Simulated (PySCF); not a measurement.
PySCF input:

```python
from pyscf import gto, scf, dft

mol = gto.M(
    atom='''
    Sn   -0.00000000   -0.00000000   -0.53882161
    S     0.00000000    0.00000000    1.68381755
    ''',
    basis='def2-tzvpd',
    ecp='def2-tzvp',
    charge=0,
    spin=0,
    verbose=4,
)

mf = dft.RKS(mol, xc='m062x').density_fit(auxbasis='def2-universal-jkfit')
mf.grids.level = 4
mf.conv_tol = 1e-9
mf.max_cycle = 100
mf.max_memory = 1500
mf.kernel()
if not mf.converged:
    mf = mf.newton()
    mf.kernel(mf.make_rdm1())
mf.analyze()
```

### Question
What final total energy does it print?

### Answer
-612.46134 Eh (M06-2X/def2-TZVPD).
